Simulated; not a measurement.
The numbers below are computed, except where a source is named.
All-electron atom: neutral nobelium in [Xe] 4f14 5d10 5f14 6p6 7s2 6f2 (not the ground configuration). Code: a radial shooting solver on a logarithmic mesh with Libxc functionals. Model: scalar-relativistic Kohn-Sham, LDA (Slater exchange, Perdew-Wang correlation), spin-polarised, spherical densities, point nucleus; open shells are filled with parallel spins first (spin-orbit coupling, left out, can overturn this in heavy ions).

Radial electron density D(r) = 4 pi r^2 rho(r):

r (bohr)   D(r) (e/bohr)   spin D(r)
0.0007058          26.53  -0.0000125
0.001012           40.19  -0.0000185
0.001438           58.71  -0.0000262
0.002062           83.14  -0.0000353
0.002955           111.2  -0.0000434
0.004236           137.4  -0.0000460
0.006071           152.4  -0.0000381
0.008633           149.1  -0.0000208
0.01237            134.7  -0.0000118
0.01774            137.8  -0.0000456
0.02542            177.3   -0.000111
0.03644            207.1  -0.0000900
0.05181            178.0   0.0000146
0.07426            171.7  -0.0000599
0.1064             202.8    0.000201
0.1526             145.7    0.000944
0.2169             145.6    0.000726
0.3109             123.8    0.000139
0.4457             57.76  -0.0000602
0.6388             54.54     0.00344
0.9156             31.07    0.000714
1.302              14.47   -0.000754
1.866              5.141    0.000571
2.675              1.588      0.0192
3.834             0.5121      0.0728
5.495             0.1907       0.150
7.813             0.2189       0.218
11.2              0.1709       0.171
16.05            0.04624      0.0462
23.01           0.002813     0.00281

D(r) has 6 maxima, at r = 0.00679, 0.0361, 0.103, 0.247, 0.571, 8.40 bohr, and minima at 0.0145, 0.0643, 0.179, 0.494, 5.81 bohr, inside which lie 1.81, 10.72, 30.33, 63.04, 100.28 electrons.

Cost: the run behind this took 0.38 s of wall time on one thread (processor not recorded).
